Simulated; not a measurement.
Question: Excited configurations of Fm+: one electron is placed in a higher orbital outside [Rn] 5f12. The ground configuration is [Rn] 5f12 7s1. All-electron calculation, Dirac Kohn-Sham, BLYP, spin-unpolarised, spherical densities, point nucleus; open shells fill j = l - 1/2 first. Program: a radial shooting solver on a logarithmic mesh with Libxc functionals. Excitation = E - E(ground); binding = E(ion) - E, where the ion is the core of charge +2; n* = 2/sqrt(2 binding) in atomic units, and the quantum defect is n - n*.

| outer orbital | excitation (eV) | binding (eV) | n* | quantum defect | eigenvalue (eV) | <r> (bohr) |
|---|---|---|---|---|---|---|
| 6f5/2 | 9.371 | 3.413 | 3.993 | 2.007 | -2.344 | 8.749 |
| 7p1/2 | 3.652 | 9.132 | 2.441 | 4.559 | -6.650 | 4.289 |
| 7d3/2 | 8.210 | 4.574 | 3.449 | 3.551 | -3.380 | 7.711 |
| 7f5/2 | 10.395 | 2.389 | 4.772 | 2.228 | -1.751 | 14.53 |

Estimate the row for 6d3/2.

Answer: excitation (eV) 3.119; binding (eV) 9.666; n* 2.373; quantum defect 3.627; eigenvalue (eV) -6.025; <r> (bohr) 3.056. The Delta-SCF ionisation energy is 12.785 eV (NIST Atomic Spectra Database: 12.4 eV, semi-empirical). Self-interaction in the functional shifts the binding energies and quantum defects, so they are the method's values and not measured ones. Spin polarisation and multiplet splitting are left out, so open shells lie too high by an amount that depends on their filling.

Beside tabulated values, note that spin-unpolarised runs miss the spin-polarisation part of the exchange energy of open shells.

Time and hardware: 7 timed runs behind this needed 0.28 to 2.5 s of wall time each (median 0.33 s), on one thread of Arm Neoverse N1. The hosts were shared with other jobs, which can slow a run.
